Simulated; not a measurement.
Consider the substitution at a C–O bond: `C=CC[O][AlH2]` + acetic acid → `C=CCOC(C)=O` + `[OH][AlH2]`.

Calculated with an electronic-structure code (gas phase, PBE0-D4/def2-TZVP geometries, no zero-point term in ΔE). CBS: MP2 limit from def2 TZ/QZ plus the TZ coupled-cluster correction, frozen cores. This one scheme is used for every species. Functionals use def2-TZVPP. B3LYP here is the variant with VWN-RPA as its local correlation; programs differ in this. One conformer a species, not always the lowest.

`C=CC[O][AlH2]`:

Cartesian coordinates in Å:
```
C 1.353 -1.650 -0.015
C 0.088 -1.288 0.143
C -0.586 -0.224 -0.658
O -1.171 0.738 0.181
Al -0.692 2.297 0.624
H 1.800 -2.437 0.581
H 1.988 -1.172 -0.755
H -0.532 -1.769 0.897
H 0.140 0.226 -1.351
H -1.381 -0.673 -1.268
H 0.574 2.934 -0.086
H -1.582 3.017 1.707
```

`CC(=O)O`:

Z-matrix (Å, degrees):
```
C
C 1 1.495
H 1 1.092 2 109.8
H 1 1.092 2 109.8 3 117.7
H 1 1.087 2 109.6 3 -121.2
O 2 1.200 1 126.0 3 121.1
O 2 1.346 1 111.6 3 -58.9
H 7 0.968 2 106.4 1 180.0
```

`C=CCOC(C)=O`:

```xyz
15

C    -0.274    2.411   -1.526
C     0.312    1.430   -0.857
C    -0.082    1.032    0.523
O    -0.546   -0.326    0.574
C     0.402   -1.273    0.646
C    -0.211   -2.639    0.694
O     1.580   -1.037    0.665
H     0.052    2.695   -2.520
H    -1.100    2.973   -1.101
H     1.139    0.877   -1.293
H     0.763    1.136    1.209
H    -0.919    1.632    0.879
H    -0.787   -2.814   -0.216
H     0.573   -3.386    0.787
H    -0.902   -2.709    1.535
```

`[OH][AlH2]`:

```xyz
5

O     0.731   -0.890    0.390
Al   -0.287    0.421    0.046
H     1.013   -1.525   -0.267
H    -0.817    0.635   -1.432
H    -0.640    1.359    1.263
```

| level | ΔE (kcal/mol) | difference from CCSD(T)/CBS |
| --- | --- | --- |
| PBE-D4 | -2.2 | 1.4 |
| r2SCAN-D4 | -2.9 | 0.7 |
| PBE0-D4 | -2.2 | 1.4 |
| B3LYP-D4 | -2.3 | 1.3 |
| ωB97X-V | -2.7 | 0.9 |
| ωB97M-V | -2.7 | 0.9 |
| B2PLYP | -2.6 | 1.0 |
| PBE | -1.9 | 1.7 |
| r2SCAN | -2.7 | 0.9 |
| PBE0 | -1.9 | 1.7 |
| B3LYP | -1.9 | 1.7 |
| HF/def2-TZVPP | -1.3 | 2.3 |
| MP2/def2-TZVPP | -3.7 | -0.1 |
| SCS-MP2/def2-TZVPP | -3.3 | 0.3 |
| CCSD/def2-TZVPP | -2.9 | 0.7 |
| CCSD(T)/def2-TZVPP | -3.4 | 0.2 |
| HF/def2-QZVPP | -1.3 | 2.3 |
| MP2/def2-QZVPP | -3.9 | -0.3 |
| SCS-MP2/def2-QZVPP | -3.4 | 0.2 |
| HF/CBS(def2) | -1.3 | 2.3 |
| MP2/CBS(def2) | -4.0 | -0.4 |
| CCSD/CBS(def2) | -3.1 | 0.5 |
| CCSD(T)/CBS | -3.6 | 0 |

Largest T1 diagnostic among the species: 0.015.

In def2-TZVPP, CCSD(T) changes the Hartree–Fock value by −2.1 kcal/mol (the triples alone add −0.4 kcal/mol) and MP2 changes it by −2.5 kcal/mol.

CCSD(T)/CBS has its own doubt, a few kJ/mol and more with outer-core shells, so smaller differences from it don't rank the levels.

Wall-clock times of runs on species here (5 to 15 atoms): PBE-D4/def2-TZVPP single point (4 runs), 0.7 to 3.9 s each on 2 to 4 threads, plus one NVIDIA H100 GPU for one of the runs; r2SCAN-D4/def2-TZVPP single point (4 runs), 1.3 to 4 s each on 2 to 4 threads, plus one NVIDIA H100 GPU for one of the runs; B3LYP-D4/def2-TZVPP single point (4 runs), 0.85 to 3.8 s each on 2 to 4 threads, plus one NVIDIA H100 GPU for one of the runs; MP2/def2-QZVPP single point (3 runs), 4.2 to 19 s each on 2 to 4 threads, plus one NVIDIA H100 GPU for one of the runs; CCSD(T)/def2-QZVPP single point, 30 s on 2 threads; PBE0-D4/def2-TZVP relaxation (4 runs), 2.9 to 68 s each on 2 to 4 threads, plus one NVIDIA H100 GPU for one of the runs. They ran on AMD EPYC 7R13 or Arm Neoverse V2 (where recorded). Some hosts and some GPUs were shared with other jobs. The program was a development build.
